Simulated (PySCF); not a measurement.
From one molecule to another.

First species: C3H10ClNSi3.
SMILES: `N#CC[Si@@H]([SiH3])C[SiH2]Cl`

Second species: C7H6FNSi.
SMILES: `[SiH2]1/C(C=C/C1=C/F)=C/C#N`

Levels: PBE0/pcSseg-1 for dipole moment, HOMO energy, LUMO energy and HOMO–LUMO gap; GFN2-xTB for rotational constant A and rotational constant C. Geometries: GFN2-xTB. Each species is one conformer at its optimised geometry, gas phase, non-relativistic unless stated; the electronic structure was computed with PySCF and density fitting.

The conformers computed, where there is a choice (atom-mapped SMILES and torsion angles):
- `[N:1]#[C:2][CH2:3][Si@@H:4]([SiH3:5])[CH2:6][SiH2:7][Cl:8]`: C2–C3–Si4–Si5 55°, C3–Si4–C6–Si7 55°, Si4–C6–Si7–Cl8 -73°

Values for the first species:

```
Dipole moment         : 4.79 D
HOMO energy           : -8.53 eV
LUMO energy           : -0.45 eV
HOMO–LUMO gap         : 8.08 eV
Rotational constant A : 1.348 GHz
Rotational constant C : 0.413 GHz
```

Question: Estimate the same properties for the second species, and the change in each.

Answer: 
```
             property      first     second  second less first
        dipole moment     4.79 D     4.00 D            -0.79 D
          HOMO energy   -8.53 eV   -6.80 eV           +1.73 eV
          LUMO energy   -0.45 eV   -2.37 eV           -1.92 eV
        HOMO–LUMO gap    8.08 eV    4.43 eV           -3.65 eV
rotational constant A  1.348 GHz  3.740 GHz         +2.392 GHz
rotational constant C  0.413 GHz  0.482 GHz         +0.069 GHz
```

On the first: In atomic units the dipole is 1.89 e·bohr (1 au = 2.5417 D). GFN2-xTB frequencies show an imaginary mode (21i cm⁻¹), so this geometry is no minimum at that level.

On the second: A dipole of 4.00 D is allowed in Cs, and pure rotational transitions are dipole-allowed. The dipole equals about 13.3 × 10⁻³⁰ C·m (1 D = 3.33564 × 10⁻³⁰ C·m).

Of two timed runs behind this (PBE0/pcSseg-1 NMR shielding; inputs of 16 to 18 atoms), the shorter needed 80 s of wall time and the longer 94 s, on one thread of Arm Neoverse N1. The hosts were shared with other jobs.
